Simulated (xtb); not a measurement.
xtb input (GFN2-xTB):

```bash
xtb mol.xyz --gfn 2 --sp --chrg 0 --uhf 1
```
mol.xyz:
```
17

C      2.09427839    -0.81167443     0.18972980
C      0.69762972    -0.31885356     0.13496299
C     -0.39723427    -0.97045921    -0.64709859
C     -1.65109837    -0.16320256    -0.27012257
C     -1.11055696     1.25261945    -0.01824312
C      0.26206285     1.02105008     0.64304384
H      2.69774997    -0.43896688    -0.65422232
H      2.60370502    -0.48491504     1.10075525
H      2.14161462    -1.90307620     0.14768673
H     -0.20898076    -0.89744221    -1.73202206
H     -0.49474547    -2.04049259    -0.43459252
H     -2.42883269    -0.19232440    -1.03415706
H     -2.07965922    -0.56512937     0.65196627
H     -0.97234290     1.76556744    -0.97392480
H     -1.78128466     1.86452323     0.58594556
H      0.97969409     1.81660290     0.40859943
H      0.17259389     1.01877453     1.74033120
```

Output:

```
-----------------------------------------------------------
     |                   =====================                   |
     |                           x T B                           |
     |                   =====================                   |
     |                         S. Grimme                         |
     |          Mulliken Center for Theoretical Chemistry        |
     |                    University of Bonn                     |
      -----------------------------------------------------------

   xtb is free software: you can redistribute it and/or modify it under
   the terms of the GNU Lesser General Public License as published by
   the Free Software Foundation, either version 3 of the License, or
   (at your option) any later version.

   xtb is distributed in the hope that it will be useful,
   but WITHOUT ANY WARRANTY; without even the implied warranty of
   MERCHANTABILITY or FITNESS FOR A PARTICULAR PURPOSE.  See the
   GNU Lesser General Public License for more details.

   Cite this work as:
   * C. Bannwarth, E. Caldeweyher, S. Ehlert, A. Hansen, P. Pracht,
     J. Seibert, S. Spicher, S. Grimme, WIREs Comput. Mol. Sci., 2020, 11,
     e01493. DOI: 10.1002/wcms.1493

   for GFN2-xTB:
   * C. Bannwarth, S. Ehlert and S. Grimme., J. Chem. Theory Comput., 2019,
     15, 1652-1671. DOI: 10.1021/acs.jctc.8b01176
   for GFN1-xTB:
   * S. Grimme, C. Bannwarth, P. Shushkov, J. Chem. Theory Comput., 2017,
     13, 1989-2009. DOI: 10.1021/acs.jctc.7b00118
   for GFN0-xTB:
   * P. Pracht, E. Caldeweyher, S. Ehlert, S. Grimme, ChemRxiv, 2019, preprint.
     DOI: 10.26434/chemrxiv.8326202.v1
   for GFN-FF:
   * S. Spicher and S. Grimme, Angew. Chem. Int. Ed., 2020, 59, 15665-15673.
     DOI: 10.1002/anie.202004239

   for ALPB and GBSA implicit solvation:
   * S. Ehlert, M. Stahn, S. Spicher, S. Grimme, J. Chem. Theory Comput.,
     2021, 17, 4250-4261. DOI: 10.1021/acs.jctc.1c00471

   for ddCOSMO and CPCM-X implicit solvation:
   * M. Stahn, S. Ehlert, S. Grimme, J. Phys. Chem. A,
     2023, XX, XXXX-XXXX. DOI: 10.1021/acs.jpca.3c04382

   for DFT-D4:
   * E. Caldeweyher, C. Bannwarth and S. Grimme, J. Chem. Phys., 2017,
     147, 034112. DOI: 10.1063/1.4993215
   * E. Caldeweyher, S. Ehlert, A. Hansen, H. Neugebauer, S. Spicher,
     C. Bannwarth and S. Grimme, J. Chem. Phys., 2019, 150, 154122.
     DOI: 10.1063/1.5090222
   * E. Caldeweyher, J.-M. Mewes, S. Ehlert and S. Grimme, Phys. Chem. Chem. Phys.
     2020, 22, 8499-8512. DOI: 10.1039/D0CP00502A

   for sTDA-xTB:
   * S. Grimme and C. Bannwarth, J. Chem. Phys., 2016, 145, 054103.
     DOI: 10.1063/1.4959605

   in the mass-spec context:
   * V. Asgeirsson, C. Bauer and S. Grimme, Chem. Sci., 2017, 8, 4879.
[...]

         #    Occupation            Energy/Eh            Energy/eV
      -------------------------------------------------------------
         1        2.0000           -0.6277356             -17.0816
       ...           ...                  ...                  ...
         6        2.0000           -0.5325029             -14.4901
         7        2.0000           -0.5145717             -14.0022
         8        2.0000           -0.5056926             -13.7606
         9        2.0000           -0.4794061             -13.0453
        10        2.0000           -0.4782510             -13.0139
        11        2.0000           -0.4730034             -12.8711
        12        2.0000           -0.4490557             -12.2194
        13        2.0000           -0.4382202             -11.9246
        14        2.0000           -0.4369446             -11.8899
        15        2.0000           -0.4343711             -11.8198
        16        2.0000           -0.4231349             -11.5141
        17        2.0000           -0.4171052             -11.3500
        18        1.0000           -0.2724633              -7.4141 (HOMO)
        19                          0.0737882               2.0079 (LUMO)
        20                          0.0850960               2.3156
        21                          0.0933695               2.5407
        22                          0.1073289               2.9206
        23                          0.1411253               3.8402
        24                          0.1440622               3.9201
        25                          0.1656621               4.5079
        26                          0.1725343               4.6949
        27                          0.1868165               5.0835
        28                          0.1967160               5.3529
        29                          0.2088825               5.6840
       ...                                ...                  ...
        35                          0.3742306              10.1833
      -------------------------------------------------------------
                  HL-Gap            0.3462515 Eh            9.4220 eV
             Fermi-level           -0.2220609 Eh           -6.0426 eV

     #   Z          covCN         q      C6AA      α(0)
     1   6 C        3.750    -0.097    22.424     6.754
     2   6 C        2.968    -0.040    29.001     8.833
     3   6 C        3.818    -0.054    21.537     6.605
     4   6 C        3.827    -0.055    21.543     6.604
     5   6 C        3.826    -0.055    21.542     6.605
     6   6 C        3.816    -0.055    21.558     6.608
     7   1 H        0.923     0.038     2.472     2.459
     8   1 H        0.924     0.037     2.494     2.470
     9   1 H        0.924     0.036     2.499     2.472
    10   1 H        0.923     0.036     2.508     2.477
    11   1 H        0.924     0.032     2.561     2.503
    12   1 H        0.924     0.025     2.657     2.549
    13   1 H        0.924     0.031     2.577     2.510
    14   1 H        0.924     0.029     2.598     2.520
    15   1 H        0.924     0.025     2.653     2.547
    16   1 H        0.924     0.032     2.552     2.498
    17   1 H        0.923     0.036     2.499     2.472

 Mol. C6AA /au·bohr⁶  :       2132.933747
 Mol. C8AA /au·bohr⁸  :      46241.065365
 Mol. α(0) /au        :         69.485619

Wiberg/Mayer (AO) data.
largest (>0.10) Wiberg bond orders for each atom

 ---------------------------------------------------------------------------
     #   Z sym  total        # sym  WBO       # sym  WBO       # sym  WBO
 ---------------------------------------------------------------------------
     1   6 C    3.997 --     2 C    1.066     9 H    0.977     8 H    0.976
                             7 H    0.947
     2   6 C    3.347 --     1 C    1.066     3 C    1.048     6 C    1.047
     3   6 C    3.998 --     2 C    1.048     4 C    1.002    11 H    0.962
                            10 H    0.943
     4   6 C    3.997 --     5 C    1.007     3 C    1.002    13 H    0.981
                            12 H    0.981
     5   6 C    3.997 --     4 C    1.007     6 C    1.001    14 H    0.982
                            15 H    0.981
     6   6 C    3.997 --     2 C    1.047     5 C    1.001    16 H    0.959
                            17 H    0.948
     7   1 H    0.996 --     1 C    0.947
     8   1 H    0.998 --     1 C    0.976
     9   1 H    0.998 --     1 C    0.977
    10   1 H    0.997 --     3 C    0.943
    11   1 H    0.999 --     3 C    0.962
    12   1 H    0.999 --     4 C    0.981
    13   1 H    0.999 --     4 C    0.981
    14   1 H    0.999 --     5 C    0.982
    15   1 H    0.999 --     5 C    0.981
    16   1 H    0.998 --     6 C    0.959
    17   1 H    0.997 --     6 C    0.948
 ---------------------------------------------------------------------------

Topologies differ in total number of bonds
Writing topology from bond orders to xtbtopo.mol

molecular dipole:
                 x           y           z       tot (Debye)
 q only:        0.038       0.001      -0.012
   full:        0.056       0.025      -0.054       0.208
molecular quadrupole (traceless):
                xx          xy          yy          xz          yz          zz
Note: The following floating-point exceptions are signalling: IEEE_UNDERFLOW_FLAG IEEE_DENORMAL
normal termination of xtb
 q only:        0.363      -0.122      -0.005       0.127       0.372      -0.358
  q+dip:       -0.098       0.124      -0.184      -0.123       0.413       0.282
   full:        0.135       0.028      -0.142      -0.059       0.403       0.007

           -------------------------------------------------
          | TOTAL ENERGY              -18.396905063889 Eh   |
          | GRADIENT NORM               0.010707113459 Eh/α |
          | HOMO-LUMO GAP               9.421981558513 eV   |
           -------------------------------------------------

------------------------------------------------------------------------
------------------------------------------------------------------------
 total:
 SCF:
```
